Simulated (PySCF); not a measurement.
Compound: Au(CO)Me, C2H3AuO (singlet state).
Cartesian coordinates in Å at the PBE0-D3(BJ)/def2-SVP level; atoms count from 1:
```
atom  x, y, z in Å
Au1   -0.008    0.012    0.615
C2    -0.035    0.053    2.579
O3    -0.051    0.082    3.709
C4     0.020   -0.030   -1.431
H5    -1.004   -0.069   -1.837
H6     0.565   -0.915   -1.797
H7     0.513    0.867   -1.838
```

The closed-shell ground state was solved at several levels (PySCF, density fitting, gas phase). Atoms past krypton carry effective core potentials; spin–orbit coupling is left out.

```json
{"level": "PBE0/pcSseg-1 (def2-TZVP on Au)", "basis functions": "106", "HOMO (eV)": "-7.42", "LUMO (eV)": "-1.91", "gap (eV)": "5.51", "dipole (D)": "1.84"}
{"level": "B3LYP/pcSseg-1 (def2-TZVP on Au)", "basis functions": "106", "HOMO (eV)": "-7.24", "LUMO (eV)": "-2.16", "gap (eV)": "5.08", "dipole (D)": "1.74"}
```

(1) Estimate the row for CAM-B3LYP/def2-SVPD, a basis of 122 functions; the other rows only guide the guess.

(2) Over all these levels, which gives the widest orbital gap and which the narrowest?

(3) How far do the dipole and the HOMO energy spread over the levels?

Answers

(1) HOMO -8.70 eV, LUMO -0.89 eV, gap 7.81 eV, dipole 1.96 D.

(2) CAM-B3LYP/def2-SVPD (range-separated hybrid) has the widest, 7.81 eV, and B3LYP/pcSseg-1 (def2-TZVP on Au) (global hybrid, 20 % exact exchange) the narrowest, 5.08 eV. Functional and basis both differ between the two, so the spread mixes both effects.

(3) The dipole runs from 1.74 to 1.96 D (mean 1.85 D) and the HOMO from -8.70 to -7.24 eV.

Wall time of the runs with 7 atoms in the input: B3LYP/pcSseg-1 Au:def2-TZVP NMR shielding, 4.6 s; PBE0/pcSseg-1 Au:def2-TZVP NMR shielding, 5 s; TDDFT CAM-B3LYP/def2-SVPD, 22 s. They ran on one thread (processor not recorded). This isn't a like-for-like benchmark.
